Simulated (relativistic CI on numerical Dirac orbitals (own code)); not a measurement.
Radial parameters of Bh I

Calculated at this level of theory: Dirac-Coulomb-Breit CI, orbitals from a KLI potential per configuration, QED by a radiative potential, valence Slater integrals scaled by 0.85, P86 correlation energy added to each configuration (own radial code, finite nucleus).

Slater integrals F^k, G^k are unscaled and averaged over j, outside the closed core [Rn] 5f14; ζ comes from projecting the Hamiltonian with its Breit term on Σ l·s of the shell.

- 6d5 7s2: F^2(6d,6d) = 45756, F^4(6d,6d) = 29894, ζ(6d) = 3958.6 cm⁻¹; <r>(6d) = 2.232, <r^2>(6d) = 5.99 (bohr units).
- 6d6 7s: F^2(6d,6d) = 44542, F^4(6d,6d) = 29015, ζ(6d) = 3681.5, G^2(6d,7s) = 29040 cm⁻¹; <r>(6d) = 2.283, <r^2>(6d) = 6.304, <r>(7s) = 2.927, <r^2>(7s) = 9.732 (bohr units).
- 6d7: F^2(6d,6d) = 43223, F^4(6d,6d) = 28064, ζ(6d) = 3435.5 cm⁻¹; <r>(6d) = 2.342, <r^2>(6d) = 6.69 (bohr units).

Task: Give the Racah parameters of the d shell in 6d5 7s2.

Result: B = F²/49 − 5F⁴/441 = 595 cm⁻¹ and C = 35F⁴/441 = 2373 cm⁻¹; values fitted to spectra at such low charge are typically 15 to 30 % smaller.

In this model ζ of a weakly bound d, f or g electron outside closed shells comes out too small, for d by up to a factor of two or three and at times with the wrong sign; that of an outer p electron is too small as well.

Correlation outside the listed configurations is missing or only estimated: errors of thousands of cm⁻¹ between configurations and terms are usual at this charge. Rates and lifetimes follow the computed energies and can be off by large factors. The fine structure of a lone outer electron comes out too small, for d and f at times inverted, and misplaced configurations move strength between like terms.

Averages of the first 10 configurations, taken without configuration mixing, which lowers the lowest level and can move excited configurations by several eV; other configurations of the list can lie among them:

```csv
Configuration,Parity,States,Average energy above the lowest level (eV)
6d5 7s2,even,252,3.9
6d6 7s,even,420,6.4
6d7,even,120,9.9
6d5 7s 7p,odd,3024,9.0
6d4 7s2 7p,odd,1260,7.0
6d5 7s 7d,even,5040,11.8
6d4 7s2 8s,even,420,9.3
6d6 7p,odd,1260,11.9
6d4 7s2 8p,odd,1260,10.2
6d4 7s2 7d,even,2100,10.4
```

Run time: the run behind this needed 4.3 s of wall time on one thread of Intel Xeon Platinum 8375C (Ice Lake). The host was shared, so the time is rough.
